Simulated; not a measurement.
# A basis-limit estimate, worked out

An elementary step of CH7AlO2, singlet (CH₅AlO₂ ([CH3][Al]([OH])[OH]) + H₂ → AlH₃O₂ ([OH][AlH][OH]) + CH₄; bonds formed: Al1–H6, C2–H5; bonds broken: Al1–C2, H5–H6). “Start” is the structure reached by relaxing down from the saddle towards the reactants; PBE0-D4/def2-TZVP structures. The saddle:

| atom | x (Å) | y (Å) | z (Å) |
| --- | --- | --- | --- |
| Al1 | -0.6246 | -0.0475 | -0.2792 |
| C2 | 1.2985 | 0.2358 | 0.4828 |
| O3 | -0.8254 | -1.4153 | -1.2596 |
| O4 | -1.2120 | 1.4721 | -0.7421 |
| H5 | 0.0625 | -0.1458 | 1.2171 |
| H6 | -0.9533 | -0.4113 | 1.4089 |
| H7 | 1.5997 | 0.8648 | 1.3231 |
| H8 | 1.5064 | 0.8401 | -0.4151 |
| H9 | 1.9203 | -0.6595 | 0.4518 |
| H10 | -0.7459 | -2.3175 | -0.9600 |
| H11 | -2.0262 | 1.5842 | -1.2277 |

Program: an electronic-structure code. Basis: def2-TZVPP and def2-QZVPP. Cores are frozen in the correlated methods.

Energies in eV:

| quantity | saddle | start |
| --- | --- | --- |
| Hartree–Fock, triple zeta (X = 3) | -11801.79829 | -11803.79064 |
| Hartree–Fock, quadruple zeta (X = 4) | -11802.28395 | -11804.26989 |
| MP2 correlation, X = 3 | -21.51388 | -21.14999 |
| MP2 correlation, X = 4 | -23.13093 | -22.76162 |
| CCSD(T) correlation, X = 3 | -23.04145 | -22.67359 |

Q: Work out the barrier at the basis limit: extrapolate Hartree–Fock as E(X) = E∞ + A exp(−7.88 √X) and the MP2 correlation as E(X) = E∞ + B X^−2.97 (the exponents that Neese and Valeev fitted for def2-TZVPP and QZVPP), then add CCSD(T) − MP2 in triple zeta.

A: Each step is linear, so take the differences first (saddle − start): Hartree–Fock 1.99235 (X = 3) and 1.98594 (X = 4); MP2 correlation -0.36389 and -0.36931; CCSD(T) correlation -0.36786.
Two points give E∞ = E(4) + w [E(4) − E(3)], with w = 1/(exp(7.88 (2 − √3)) − 1) = 0.1377 for Hartree–Fock and w = 1/((4/3)^2.97 − 1) = 0.7407 for the correlation.
Hartree–Fock: 1.98594 + 0.1377 × (-0.00641) = 1.9851 eV.
MP2 correlation: -0.36931 + 0.7407 × (-0.00542) = -0.3733 eV.
CCSD(T) − MP2: -0.36786 − (-0.36389) = -0.0040 eV.
Sum: 1.9851 + (-0.3733) + (-0.0040) = 1.6078 eV, or 37.08 kcal/mol. Plain CCSD(T) in triple zeta gives 1.6245 eV, so the larger basis shifts the result by -0.0167 eV.

No T1 diagnostic of these runs exceeds 0.012.

Labels in which every atom is bracketed show which atoms are joined, not bond orders.

For scale, one of the runs: CCSD(T)/def2-TZVPP, 233 basis functions (an equivalent command: `dft run in.yaml --threads 4`). The run took 79 s on 4 CPU threads (shared host), with 4.2 GiB of host memory at its peak.
